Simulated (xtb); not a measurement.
C6H12, charge +1, doublet, geometry from GFN2-xTB (a state made from the parent by changing its charge; the spin is typed, not shown lowest).

Here is a job for xtb.
```
$ xtb mol.xyz --gfn 2 --chrg 1 --uhf 1 --json

# file mol.xyz
18

C     -0.67842356     1.14566580    -0.71500841
C      0.72752875     1.22303846    -0.09487871
C      1.41426761    -0.10742425    -0.14976745
C      0.67842356    -1.14566580     0.71500841
C     -0.72752875    -1.22303846     0.09487871
C     -1.41426761     0.10742425     0.14976745
H     -0.62464672     0.81515136    -1.75139328
H     -1.17730116     2.11212942    -0.67533345
H      1.26233163     1.96163156    -0.70888014
H      0.67697377     1.60144391     0.92725319
H      1.51121961    -0.46166252    -1.17719904
H      2.42054828    -0.04330111     0.28820410
H      1.17730116    -2.11212942     0.67533345
H      0.62464672    -0.81515136     1.75139328
H     -1.26233163    -1.96163156     0.70888014
H     -0.67697377    -1.60144391    -0.92725319
H     -1.51121961     0.46166252     1.17719904
H     -2.42054828     0.04330111    -0.28820410
```

Task: What does this run give for the total energy, partial charges in atom order?

Result: 
| Item | Result |
|---|---|
| total energy | -18.4851 Eh |
| partial charges in atom order | C1 -0.05, C2 -0.05, C3 -0.05, C4 -0.05, C5 -0.05, C6 -0.05, H7 0.09, H8 0.09, H9 0.15, H10 0.09, H11 0.09, H12 0.15, H13 0.09, H14 0.09, H15 0.15, H16 0.09, H17 0.09, H18 0.15 |
